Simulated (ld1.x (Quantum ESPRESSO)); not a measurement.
**An odd input for ld1.x (Quantum ESPRESSO) 7.5 (palladium (Pd))**

Command:

```bash
ld1.x < Pd.in > Pd.out
```

Input:

```
&input
   title='Pd', zed=46., rel=1, dft='LDA+U', iswitch=3,
   config='[Kr] 4d10 5s0',
   nld=3, rlderiv=2.90, eminld=-6.0, emaxld=5.0, deld=0.02
 /
 &inputp
   pseudotype=3, lpaw=.true., tm=.true., lloc=-1, rcloc=1.15,
   nlcc=.true., new_core_ps=.true.,
   which_augfun='BESSEL', rmatch_augfun=1.00,
   file_pseudopw='Pd.UPF', file_wfcaegen='ae.wfc', file_wfcncgen='nc.wfc', file_beta='beta', file_chi='chi', file_wfcusgen='us.wfc'
 /
6
5S  1  0   0.00   0.00  2.20  2.65  0.0
5S  1  0   0.00   0.20  2.20  2.65  0.0
4P  2  1   6.00   0.00  1.30  1.55  0.0
4P  2  1   0.00  -2.45  1.30  1.55  0.0
4D  3  2  10.00   0.00  1.40  1.80  0.0
4D  3  2   0.00   0.55  1.40  1.80  0.0
 &test
   configts(1)='4p6 4d10 5s0'
 /
```

This is an input that runs to its end, with one change: functional typed as LDA+U. The unchanged file is no sound one. The ghost test of this file was not conclusive. Its overlap operator is not positive definite in a basis up to 400 Ry (lowest eigenvalue s -0.01), so the file is unfit for use: the generalised eigenproblem breaks down once the basis is large enough, and its test numbers describe a broken file.

Problem. How does the run end?

Solution. The program refuses the input: "set_dft_from_name: LDA+U: unrecognized dft".

```
Program LD1 v.7.5

 %%%%%%%%%%%%%%%%%%%%%%%%%%%%%%%%%%%%%%%%%%%%%%%%%%%%%%%%%%%%%%%%%%%%%%%%%%%%%%
     Error in routine set_dft_from_name (1):
     LDA+U: unrecognized dft
 %%%%%%%%%%%%%%%%%%%%%%%%%%%%%%%%%%%%%%%%%%%%%%%%%%%%%%%%%%%%%%%%%%%%%%%%%%%%%%

     stopping ...
```
